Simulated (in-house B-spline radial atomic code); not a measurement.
**No²⁺: [Ar] 3d10 4s2 (4p1/2)1 (4p3/2)4 4d10 4f14 5s2 5p6 5d10 5f14 6s2 6p6 7s1 (with a hole in an inner shell)**

Level of theory: Dirac-Hartree-Fock, average of the jj configuration, Fermi nucleus of rms radius 5.89892 fm; calculated with a B-spline radial code for spherical atoms.

Z_r = [3n² - l(l+1)]/(2<r>); Z_e = n√(-2ε); the last column is Slater's effective charge. Values are occupation-weighted means over j. An effective charge above Z reflects the relativistic contraction of the inner shells.

```json
{"shell": "1s", "electrons": "2", "ε (eV)": "-150480", "<r> (bohr)": "0.01162", "Z_r": "129.10", "Z_e": "105.17", "Slater": "101.70"}
{"shell": "2s", "electrons": "2", "ε (eV)": "-29536", "<r> (bohr)": "0.04782", "Z_r": "125.47", "Z_e": "93.19", "Slater": "97.85"}
{"shell": "2p", "electrons": "6", "ε (eV)": "-24243", "<r> (bohr)": "0.04587", "Z_r": "109.01", "Z_e": "84.42", "Slater": "97.85"}
{"shell": "3s", "electrons": "2", "ε (eV)": "-7827.1", "<r> (bohr)": "0.1252", "Z_r": "107.84", "Z_e": "71.96", "Slater": "90.75"}
{"shell": "3p", "electrons": "6", "ε (eV)": "-6349.8", "<r> (bohr)": "0.1307", "Z_r": "95.62", "Z_e": "64.81", "Slater": "90.75"}
{"shell": "3d", "electrons": "10", "ε (eV)": "-4978.9", "<r> (bohr)": "0.1216", "Z_r": "86.33", "Z_e": "57.39", "Slater": "80.85"}
{"shell": "4s", "electrons": "2", "ε (eV)": "-2181.8", "<r> (bohr)": "0.2693", "Z_r": "89.11", "Z_e": "50.65", "Slater": "74.60"}
{"shell": "4p", "electrons": "5", "ε (eV)": "-1634.6", "<r> (bohr)": "0.2965", "Z_r": "77.58", "Z_e": "43.84", "Slater": "74.60"}
{"shell": "4d", "electrons": "10", "ε (eV)": "-1175", "<r> (bohr)": "0.3035", "Z_r": "69.20", "Z_e": "37.17", "Slater": "63.85"}
{"shell": "4f", "electrons": "14", "ε (eV)": "-707.28", "<r> (bohr)": "0.2918", "Z_r": "61.69", "Z_e": "28.84", "Slater": "52.45"}
{"shell": "5s", "electrons": "2", "ε (eV)": "-543.36", "<r> (bohr)": "0.5464", "Z_r": "68.63", "Z_e": "31.60", "Slater": "45.20"}
{"shell": "5p", "electrons": "6", "ε (eV)": "-377.75", "<r> (bohr)": "0.6136", "Z_r": "59.48", "Z_e": "26.35", "Slater": "45.20"}
{"shell": "5d", "electrons": "10", "ε (eV)": "-197.11", "<r> (bohr)": "0.7122", "Z_r": "48.44", "Z_e": "19.03", "Slater": "31.85"}
{"shell": "6s", "electrons": "2", "ε (eV)": "-97.912", "<r> (bohr)": "1.205", "Z_r": "44.80", "Z_e": "16.10", "Slater": "13.35"}
{"shell": "6p", "electrons": "6", "ε (eV)": "-54.824", "<r> (bohr)": "1.495", "Z_r": "35.44", "Z_e": "12.04", "Slater": "13.35"}
{"shell": "5f", "electrons": "14", "ε (eV)": "-38.008", "<r> (bohr)": "0.9721", "Z_r": "32.40", "Z_e": "8.36", "Slater": "20.45"}
{"shell": "7s", "electrons": "1", "ε (eV)": "-20.472", "<r> (bohr)": "3.146", "Z_r": "23.36", "Z_e": "8.59", "Slater": "4.20"}
```

The least bound orbital is 7s1/2 at -20.47 eV, and it is also the most diffuse (<r> = 3.146 bohr). The part-filled 4p shell lies below the filled 5f shell in orbital energy.

For the 1s electron the small component carries 16.3 % of the norm, the zero-frequency Breit interaction raises the level by 736.8 eV, self-energy by 541.3 eV, and vacuum polarisation lowers it by 159.3 eV.

Timing: the calculation behind this took 2.8 s on one thread (processor not recorded).
